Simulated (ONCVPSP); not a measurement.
**Building the ONCV potential for indium (In) (PBEsol, scalar-relativistic).**

```json
{
 "Element": "indium (In)",
 "Generator": "ONCVPSP 4.0.1",
 "Type": "optimised norm-conserving Vanderbilt (ONCV)",
 "Functional": "PBEsol",
 "Relativity": "scalar-relativistic",
 "Frozen core": "[Kr]",
 "Valence charge": "13",
 "Reference configuration": "4d10 5s2 5p1",
 "Partial waves": "5s: rc 1.85 bohr, ncon 5, nbas 10, qcut 3.3 1/bohr, 2 projectors, debl 2.4 Ha; 5p: rc 2.35 bohr, ncon 4, nbas 8, qcut 3.7 1/bohr, 3 projectors, debl 3 Ha; 4d: rc 1.25 bohr, ncon 4, nbas 9, qcut 11.2 1/bohr, 1 projector",
 "Local potential": "polynomial inside 1.20 bohr (lpopt 5, dvloc0 0 Ha)",
 "Core correction": "polynomial model core, fcfact 0.25"
}
```

All-electron outer shells of the reference configuration (PBEsol, scalar-relativistic, ld1.x):

```csv
shell,level (eV),outermost node (bohr),outermost maximum (bohr)
4s,-119.51,0.41,0.77
4p,-78.02,0.42,0.82
4d,-18.59,0.40,0.94
5s,-8.25,1.02,2.16
5p,-2.52,1.14,2.85
```

**Question.** Does the generator finish with these settings?

**Answer.** Yes, a potential is produced and its reference levels are reproduced.

**Question.** Estimate the cutoffs (Ha) at which the residual kinetic energy of the hardest occupied pseudo-wave falls to 1 and 0.1 mHa per electron.

**Answer.** 42 Ha and 79 Ha.

**Question.** What does a ghost test show?

**Answer.** Ghosts flagged at negative energy: s at -57.3 eV; GHOST(+) flagged for p at 129.2 eV. A true bound ghost makes a file unfit for plane-wave use.

Its largest configuration-test error is -20 meV (4d10 5s1 5p0). 2 of 4 tests not solved or not reliable.

The ONCVPSP run behind this needed 4.1 s on one thread (processor not recorded).
